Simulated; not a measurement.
Question: All-electron atom: Sg III in [Rn] 5f14 6d3 7s1 (the NIST ground configuration). Method: scalar-relativistic Kohn-Sham, Wu-Cohen GGA, spin-polarised, spherical densities, point nucleus; open shells are filled with parallel spins first (spin-orbit coupling, left out, can overturn this in heavy ions); computed with a radial shooting solver on a logarithmic mesh with Libxc functionals. Some entries of the table are withheld. Estimate them.

orbital,occ.,eigenvalue (eV),<1/r> (bohr^-1),<r^2> (bohr^2)
1s up,1,-166539.9,165.8,0.0001686
1s down,1,-166539.9,165.8,0.0001686
2s up,1,-33026.63,39.03,0.002473
2s down,1,-33026.55,39.03,0.002473
2p up,3,-25617.03,29.09,0.002455
2p down,3,-25616.96,29.09,0.002455
3s up,1,-8716.021,14.05,0.01600
3s down,1,-8715.995,14.05,0.01600
3p up,3,-6724.833,11.35,0.01854
3p down,3,-6724.807,11.35,0.01854
3d up,5,-5396.912,10.31,0.01569
3d down,5,-5396.863,10.31,0.01569
4s up,1,-2417.529,6.146,0.07191
4s down,1,-2417.464,6.146,0.07191
4p up,3,-1772.989,5.114,0.08876
4p down,3,-1772.928,5.114,0.08875
4d up,5,-1267.012,4.596,0.09572
4d down,5,-1266.941,4.596,0.09572
4f up,7,-775.6792,4.249,0.08822
4f down,7,-775.6134,4.249,0.08822
5s up,1,-600.2852,2.879,0.2846
5s down,1,-600.1422,2.879,0.2846
5p up,3,-389.9773,2.390,0.3767
5p down,3,-389.8478,2.390,0.3767
5d up,5,-211.2374,2.023,0.4967
5d down,5,-211.0938,2.023,0.4962
6s up,1,-109.6945,1.248,1.299
6s down,1,-108.9247,1.254,1.285
6p up,3,-58.9125,0.9487,2.104
6p down,3,-57.3377,0.9611,2.054
5f up,7,-47.8731,1.518,0.8875
5f down,7,-47.4541,1.526,0.8705
7s up,1,-22.9009,0.4820,7.628
6d up,3,(1),0.6158,4.831
7s down,0,-19.9070,0.4766,7.824
6d down,0,(2),0.6268,4.755

Answer: 
(1) 6d up eigenvalue (eV): -21.1913
(2) 6d down eigenvalue (eV): -18.4802

Run time: the calculation behind this took 0.54 s (wall time) on one thread of Arm Neoverse N1. The host was shared, so the time is rough.
